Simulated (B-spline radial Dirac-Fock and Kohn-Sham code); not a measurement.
Elastic scattering of 340 eV positrons by neutral oganesson

The computed values come from a radial atomic solver: relativistic (Dirac) partial waves in the static field of the Dirac-Fock atom, without polarisation or absorption potentials.

Input file task.json (cfg lists n, l and occupation; rrms is the nuclear radius in fm):

```json
{"items": [{
  "Z": 118,
  "q": 0,
  "cfg": [[1, 0, 2], [2, 0, 2], [2, 1, 6], [3, 0, 2], [3, 1, 6], [3, 2, 10], [4, 0, 2], [4, 1, 6], [4, 2, 10], [4, 3, 14], [5, 0, 2], [5, 1, 6], [5, 2, 10], [5, 3, 14], [6, 0, 2], [6, 1, 6], [6, 2, 10], [7, 0, 2], [7, 1, 6]],
  "A": 295,
  "rrms": 6.1352,
  "do": "elastic",
  "energies": [[340.0, 1]],
  "theta": [0, 10, 20, 30, 40, 50, 60, 70, 80, 90, 100, 110, 120, 130, 140, 150, 160, 170, 180]
}]}
```

Run with: `python xray2_run.py task.json out`

```tsv
θ (°)	dσ/dΩ (Å²/sr)
0	40.7
10	12.6
20	1.96
30	0.706
40	0.355
50	0.207
60	0.134
70	0.0942
80	0.0700
90	0.0545
100	0.0441
110	0.0369
120	0.0319
130	0.0282
140	0.0256
150	0.0238
160	0.0226
170	0.0219
180	0.0217
```

**Question.** What integrated cross sections go with this distribution?

**Answer.** The total elastic cross section is 5.28 Å², the first transport cross section 0.774 Å² and the second, weighted with (3/2) sin²θ, 1.35 Å². The mean deflection is ⟨1 − cos θ⟩ = 0.147, and 4.0 % of the collisions scatter beyond 90°.

Phase shifts modulo π (rad) for κ = −1 to −5: -1.346, -0.125, 0.786, 1.448, -1.219.
